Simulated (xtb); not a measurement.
Someone meant to run GFN2-xTB with ALPB(water) in xtb on F₃Se, charge +1, singlet, at a GFN2-xTB geometry.

The xtb input:
```
$ xtb mol.xyz --gfn 2 --chrg 1 --uhf 0 --json

# file mol.xyz
3

Se   -0.05851377    0.13707674    0.36084699
F    -1.11551873   -0.92793009   -0.36031193
F     0.03509549    1.14471031   -0.96107626
F     1.30147527   -0.73462567   -0.04181155
```

The log (banner, timings and long lists left out):

```
   ID    Z sym.   atoms
    1   34 Se     1
    2    9 F      2, 3

           -------------------------------------------------
          |                Calculation Setup                |
           -------------------------------------------------

           -------------------------------------------------
          |                 G F N 2 - x T B                 |
           -------------------------------------------------

          ...................................................
          :                      SETUP                      :
          :.................................................:
          :  # basis functions                  18          :
          :  # atomic orbitals                  17          :
          :  # shells                            7          :
          :  # electrons                        19          :
          :  max. iterations                   250          :
          :  Hamiltonian                  GFN2-xTB          :
          :  restarted?                      false          :
          :  GBSA solvation                  false          :
          :  PC potential                    false          :
          :  electronic temp.          300.0000000     K    :
          :  accuracy                    1.0000000          :
          :  -> integral cutoff          0.2500000E+02      :
          :  -> integral neglect         0.1000000E-07      :
          :  -> SCF convergence          0.1000000E-05 Eh   :
          :  -> wf. convergence          0.1000000E-03 e    :
          :  Broyden damping             0.4000000          :
          :  net charge                          1          :
          :  unpaired electrons                  0          :
          ...................................................

 iter      E             dE          RMSdq      gap      omega  full diag
   1    -11.9963954 -0.119964E+02  0.106E+01    3.60       0.0  T
   2    -12.0869139 -0.905184E-01  0.331E+00    3.91       1.0  T
   3    -12.0874260 -0.512079E-03  0.176E+00    3.95       1.0  T
   4    -12.0874822 -0.562101E-04  0.311E-01    3.98       1.0  T
   5    -12.0875228 -0.406023E-04  0.133E-01    3.99       1.0  T
   6    -12.0875428 -0.200190E-04  0.281E-02    3.98       2.1  T
   7    -12.0875433 -0.490464E-06  0.198E-02    3.98       2.9  T
   8    -12.0875438 -0.495589E-06  0.379E-03    3.99      15.2  T
   9    -12.0875438 -0.212510E-07  0.115E-04    3.99     501.5  T
[...]
         :: total energy             -12.079506356769 Eh    ::
[...]
        12                         -0.4795362             -13.0488
        13                         -0.1839937              -5.0067
        14                         -0.1831266              -4.9831
        15                         -0.1027840              -2.7969
        16                          0.0816260               2.2212
        17                          0.6568859              17.8748
      -------------------------------------------------------------
                  HL-Gap            0.1464647 Eh            3.9855 eV
             Fermi-level           -0.6916043 Eh          -18.8195 eV

     #   Z          covCN         q      C6AA      α(0)
     1  34 Se       1.568     1.156   199.843    24.649
     2   9 F        0.784    -0.078    10.049     3.745
     3   9 F        0.784    -0.078    10.049     3.745

 Mol. C6AA /au·bohr⁶  :        407.457029
 Mol. C8AA /au·bohr⁸  :      20748.727325
 Mol. α(0) /au        :         32.137689

Wiberg/Mayer (AO) data.
largest (>0.10) Wiberg bond orders for each atom

 ---------------------------------------------------------------------------
     #   Z sym  total        # sym  WBO       # sym  WBO       # sym  WBO
 ---------------------------------------------------------------------------
     1  34 Se   2.655 --     3 F    1.328     2 F    1.328
     2   9 F    1.411 --     1 Se   1.328
     3   9 F    1.411 --     1 Se   1.328
 ---------------------------------------------------------------------------

Topologies differ in total number of bonds
Writing topology from bond orders to xtbtopo.mol

molecular dipole:
                 x           y           z       tot (Debye)
 q only:        0.031       0.267       0.983
   full:       -0.029       0.264       0.855       2.275
molecular quadrupole (traceless):
                xx          xy          yy          xz          yz          zz
 q only:       -0.191      -0.499      -0.483      -0.284       0.626       0.674
  q+dip:        0.282      -1.177      -0.601      -0.628       0.878       0.319
   full:        0.295      -1.052      -0.371      -0.789       0.804       0.076

           -------------------------------------------------
          | TOTAL ENERGY              -12.079506356769 Eh   |
          | GRADIENT NORM               0.012052615669 Eh/α |
          | HOMO-LUMO GAP               3.985506361845 eV   |
           -------------------------------------------------

normal termination of xtb
```

Q: Find the mistakes and give the fix.

A: The first line of the XYZ file counts one atom too few, so the last F is dropped, and `--alpb water` is missing: the run is on SeF₂⁺ (19 electrons) in the gas phase. The run ends without an error, but with the wrong result: -12.07951 Eh against -16.93515 Eh for the correct input (4.86 Eh, mostly the missing atom; the solvation term of the correct run is −0.11 Eh). Signs: gap 3.99 eV in place of 6.43 eV; gradient norm 0.012 Eh/bohr in place of 0.008 Eh/bohr. Mend: give the true count and add `--alpb water`.
```diff
-$ xtb mol.xyz --gfn 2 --chrg 1 --uhf 0 --json
+$ xtb mol.xyz --gfn 2 --chrg 1 --uhf 0 --alpb water --json
 # file mol.xyz
-3
+4
```
